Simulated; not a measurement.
**Nudged elastic band run: CH$_{6}$Sn**

input.yaml

```yaml
crystal:
  periodic: [false, false, false]
  atoms:
    - { symbol: Sn, position_ang: [0.446654, 0.019436, 0.022563] }
    - { symbol: C, position_ang: [1.0669, -0.022401, 2.123412] }
    - { symbol: H, position_ang: [0.176919, -0.137986, 2.770449] }
    - { symbol: H, position_ang: [1.754047, -0.872798, 2.292573] }
    - { symbol: H, position_ang: [1.584126, 0.921542, 2.379346] }
    - { symbol: H, position_ang: [1.835119, 0.165851, -1.009896] }
    - { symbol: H, position_ang: [-0.607338, 1.369932, -0.261033] }
    - { symbol: H, position_ang: [-0.398028, -1.443576, -0.379114] }
basis:
  gaussian: { orbitals: def2-SVP }
hamiltonian:
  xc: blyp
  dispersion: d4
neb:
  order_check: false
  images: 9
  f_tol: 0.03
  max_iterations: 60
  final_atoms:
    - { symbol: Sn, position_ang: [0.07275799, -0.03439337, -1.00932643] }
    - { symbol: C, position_ang: [1.51909074, 0.02047741, 1.86920184] }
    - { symbol: H, position_ang: [0.43520593, -0.20586849, 1.82157493] }
    - { symbol: H, position_ang: [2.03348337, -0.80752681, 2.39171156] }
    - { symbol: H, position_ang: [1.66342078, 0.9745769, 2.40852662] }
    - { symbol: H, position_ang: [1.97227663, 0.1188745, 0.85744049] }
    - { symbol: H, position_ang: [-0.91157668, 1.2474014, -0.1947225] }
    - { symbol: H, position_ang: [-0.92625976, -1.31354153, -0.20610651] }
  initial_path:
    images:
      - { positions_ang: [[0.446654, 0.019436, 0.022563], [1.0669, -0.022401, 2.123412], [0.176919, -0.137986, 2.770449], [1.754047, -0.872798, 2.292573], [1.584126, 0.921542, 2.379346], [1.835119, 0.165851, -1.009896], [-0.607338, 1.369932, -0.261033], [-0.398028, -1.443576, -0.379114]] }
      - { positions_ang: [[0.35957761, 0.01843059, 0.01642701], [1.13190958, -0.02052414, 2.0773948], [0.21894608, -0.17490228, 2.6661419], [1.83375781, -0.8445157, 2.2868842], [1.59202484, 0.93763149, 2.35913469], [1.84712317, 0.13304983, -0.71689692], [-0.6451147, 1.38475694, -0.32484875], [-0.47982537, -1.43392673, -0.42593693]] }
      - { positions_ang: [[0.27250122, 0.01742518, 0.01029103], [1.19691916, -0.01864727, 2.03137761], [0.26097316, -0.21181857, 2.5618348], [1.91346861, -0.81623339, 2.28119541], [1.59992368, 0.95372098, 2.33892337], [1.85912733, 0.10024866, -0.42389784], [-0.68289141, 1.39958188, -0.38866451], [-0.56162275, -1.42427746, -0.47275986]] }
      - { positions_ang: [[0.18542483, 0.01641977, 0.00415504], [1.26192873, -0.01677041, 1.98536041], [0.30300024, -0.24873485, 2.4575277], [1.99317942, -0.78795109, 2.27550661], [1.60782252, 0.96981047, 2.31871206], [1.8711315, 0.06744748, -0.13089877], [-0.72066811, 1.41440682, -0.45248026], [-0.64342012, -1.4146282, -0.51958279]] }
      - { positions_ang: [[0.09834844, 0.01541436, -0.00198095], [1.32693831, -0.01489355, 1.93934321], [0.34502732, -0.28565113, 2.3532206], [2.07289022, -0.75966878, 2.26981781], [1.61572136, 0.98589995, 2.29850075], [1.88313566, 0.03464631, 0.16210031], [-0.75844482, 1.42923176, -0.51629601], [-0.72521749, -1.40497893, -0.56640573]] }
      - { positions_ang: [[0.01127205, 0.01440895, -0.00811694], [1.39194789, -0.01301669, 1.89332601], [0.38705439, -0.32256741, 2.2489135], [2.15260103, -0.73138648, 2.26412902], [1.6236202, 1.00198944, 2.27828943], [1.89513983, 0.00184514, 0.45509939], [-0.79622152, 1.4440567, -0.58011176], [-0.80701487, -1.39532966, -0.61322866]] }
      - { positions_ang: [[0.02356924, 0.00464849, -0.20835884], [1.41737646, -0.00631787, 1.88850118], [0.3966847, -0.29922763, 2.16344579], [2.12877749, -0.74661455, 2.28964553], [1.63158032, 0.99650693, 2.30433687], [1.91056719, 0.02525101, 0.53556761], [-0.81929256, 1.40472564, -0.50303391], [-0.83086385, -1.37897204, -0.53180423]] }
      - { positions_ang: [[0.03586643, -0.00511198, -0.40860073], [1.44280503, 0.00038095, 1.88367634], [0.40631501, -0.27588784, 2.07797807], [2.10495396, -0.76184261, 2.31516203], [1.63954043, 0.99102443, 2.33038431], [1.92599455, 0.04865688, 0.61603583], [-0.84236359, 1.36539458, -0.42595606], [-0.85471282, -1.36261441, -0.4503798]] }
      - { positions_ang: [[0.04816362, -0.01487244, -0.60884263], [1.4682336, 0.00707977, 1.87885151], [0.41594531, -0.25254806, 1.99251036], [2.08113043, -0.77707068, 2.34067854], [1.64750055, 0.98554192, 2.35643175], [1.94142191, 0.07206275, 0.69650405], [-0.86543462, 1.32606352, -0.3488782], [-0.8785618, -1.34625678, -0.36895537]] }
      - { positions_ang: [[0.0604608, -0.02463291, -0.80908453], [1.49366217, 0.01377859, 1.87402667], [0.42557562, -0.22920828, 1.90704264], [2.0573069, -0.79229874, 2.36619505], [1.65546067, 0.98005941, 2.38247918], [1.95684927, 0.09546863, 0.77697227], [-0.88850565, 1.28673246, -0.27180035], [-0.90241078, -1.32989916, -0.28753094]] }
      - { positions_ang: [[0.07275799, -0.03439337, -1.00932643], [1.51909074, 0.02047741, 1.86920184], [0.43520593, -0.20586849, 1.82157493], [2.03348337, -0.80752681, 2.39171156], [1.66342078, 0.9745769, 2.40852662], [1.97227663, 0.1188745, 0.85744049], [-0.91157668, 1.2474014, -0.1947225], [-0.92625976, -1.31354153, -0.20610651]] }
```

Command:

```bash
$ dft run input.yaml --threads 1 --pin off --max-ram 2048MiB --backend cpu --events-out ev --progress --plain --runs-dir out
```

Output, in part (warnings, iteration lines, the closing report on the highest movable image, with atoms numbered from 0):

```
NEB end point (image 0): max|allowed force component| = 2.958e-3 eV/Å (the criterion of neb.relax_end_points is 1.000e-2)
NEB end point (image 10): max|allowed force component| = 2.844e-2 eV/Å (the criterion of neb.relax_end_points is 1.000e-2)
NEB iter   1: max|band force component| = 3.349e0 eV/Å  barrier→ = 4.1045 eV  barrier← = 4.0411 eV  Δτ_max = 0.2000 Å  (311 SCF iters)
NEB iter   2: max|band force component| = 1.684e0 eV/Å  barrier→ = 2.8667 eV  barrier← = 2.8033 eV  Δτ_max = 0.1907 Å  (265 SCF iters)
NEB iter   3: max|band force component| = 1.651e0 eV/Å  barrier→ = 2.3621 eV  barrier← = 2.2987 eV  Δτ_max = 0.0973 Å  (240 SCF iters)
NEB iter   4: max|band force component| = 1.025e0 eV/Å  barrier→ = 2.0942 eV  barrier← = 2.0308 eV  Δτ_max = 0.0994 Å  (237 SCF iters)
NEB iter   5: max|band force component| = 5.808e-1 eV/Å  barrier→ = 2.0056 eV  barrier← = 1.9422 eV  Δτ_max = 0.0577 Å  (240 SCF iters)
NEB iter   6: max|band force component| = 4.585e-1 eV/Å  barrier→ = 1.9676 eV  barrier← = 1.9042 eV  CI = image 5  Δτ_max = 0.1565 Å  (245 SCF iters)
NEB iter   7: max|band force component| = 4.898e-1 eV/Å  barrier→ = 2.0162 eV  barrier← = 1.9528 eV  CI = image 5  Δτ_max = 0.0789 Å  (240 SCF iters)
NEB iter   8: max|band force component| = 2.411e-1 eV/Å  barrier→ = 1.9970 eV  barrier← = 1.9336 eV  CI = image 5  Δτ_max = 0.0697 Å  (225 SCF iters)
NEB iter   9: max|band force component| = 1.760e-1 eV/Å  barrier→ = 1.9925 eV  barrier← = 1.9291 eV  CI = image 5  Δτ_max = 0.0258 Å  (240 SCF iters)
NEB iter  10: max|band force component| = 7.017e-2 eV/Å  barrier→ = 1.9912 eV  barrier← = 1.9278 eV  CI = image 5  Δτ_max = 0.0592 Å  (246 SCF iters)
NEB iter  11: max|band force component| = 7.063e-2 eV/Å  barrier→ = 1.9899 eV  barrier← = 1.9265 eV  CI = image 5  Δτ_max = 0.0296 Å  (239 SCF iters)
NEB iter  12: max|band force component| = 5.599e-2 eV/Å  barrier→ = 1.9892 eV  barrier← = 1.9258 eV  CI = image 5  Δτ_max = 0.0296 Å  (242 SCF iters)
NEB iter  13: max|band force component| = 4.646e-2 eV/Å  barrier→ = 1.9886 eV  barrier← = 1.9252 eV  CI = image 5  Δτ_max = 0.0296 Å  (239 SCF iters)
NEB iter  14: max|band force component| = 3.403e-2 eV/Å  barrier→ = 1.9880 eV  barrier← = 1.9246 eV  CI = image 5  Δτ_max = 0.0295 Å  (239 SCF iters)
NEB iter  15: max|band force component| = 5.000e-2 eV/Å  barrier→ = 1.9877 eV  barrier← = 1.9243 eV  CI = image 5  Δτ_max = 0.0148 Å  (239 SCF iters)
NEB iter  16: max|band force component| = 5.314e-2 eV/Å  barrier→ = 1.9876 eV  barrier← = 1.9242 eV  CI = image 5  Δτ_max = 0.0074 Å  (245 SCF iters)
NEB iter  17: max|band force component| = 4.275e-2 eV/Å  barrier→ = 1.9876 eV  barrier← = 1.9241 eV  CI = image 5  Δτ_max = 0.0074 Å  (194 SCF iters)
NEB iter  18: max|band force component| = 2.418e-2 eV/Å  barrier→ = 1.9875 eV  barrier← = 1.9241 eV  CI = image 5  Δτ_max = 0.0000 Å  (434 SCF iters)
Total energy: -6960.21101629 eV, -255.7830370481 hartree
Atom 0 at     0.310488     0.031660    -0.552482 Å, force    -0.004505     0.000607     0.001403 eV/Å
Atom 1 at     1.169619    -0.004301     1.915500 Å, force     0.004852    -0.004104    -0.003070 eV/Å
Atom 2 at     0.183425    -0.118031     2.393425 Å, force    -0.000251     0.002320     0.001184 eV/Å
Atom 3 at     1.824627    -0.874987     2.080548 Å, force    -0.001742    -0.000945     0.001251 eV/Å
Atom 4 at     1.653193     0.955596     2.158495 Å, force    -0.002302     0.001293     0.000336 eV/Å
Atom 5 at     1.902140     0.123792     0.125596 Å, force     0.000761     0.001145     0.000697 eV/Å
Atom 6 at    -0.699979     1.354871    -0.030796 Å, force     0.001557    -0.002061    -0.001330 eV/Å
Atom 7 at    -0.485114    -1.468600    -0.151987 Å, force     0.001631     0.001745    -0.000472 eV/Å
Dipole moment:     0.060774     0.001756     0.070154 e Å
```

The forces met the threshold. A vibrational analysis at the climbing image gives one clearly imaginary mode, 895i cm⁻¹: a first-order saddle point. The orbitals stay closed-shell, which can raise the energy where a bond breaks towards radicals; this wasn't checked here.

Final band (atoms are numbered from 1 in the order of the input):

| image | path coordinate (Å) | energy (eV) | Sn1–C2 (Å) | Sn1–H6 (Å) | C2–H6 (Å) |
| --- | --- | --- | --- | --- | --- |
| 0 | 0.00 | 0.00 | 2.19 | 1.74 | 3.23 |
| 1 | 0.32 | 0.06 | 2.17 | 1.73 | 2.98 |
| 2 | 0.65 | 0.32 | 2.15 | 1.72 | 2.71 |
| 3 | 0.97 | 0.88 | 2.21 | 1.69 | 2.43 |
| 4 | 1.30 | 1.65 | 2.38 | 1.68 | 2.17 |
| 5 | 1.62 | 1.99 | 2.61 | 1.73 | 1.94 |
| 6 | 1.97 | 1.59 | 2.71 | 1.84 | 1.57 |
| 7 | 2.32 | 0.54 | 2.81 | 2.02 | 1.22 |
| 8 | 2.67 | 0.12 | 3.06 | 2.27 | 1.12 |
| 9 | 3.02 | 0.07 | 3.21 | 2.50 | 1.12 |
| 10 | 3.37 | 0.06 | 3.22 | 2.67 | 1.11 |

Run time: 2.3 min on 1 thread of Intel(R) Xeon(R) 6975P-C (Granite Rapids), on a shared host, peak memory 0.13 GiB.
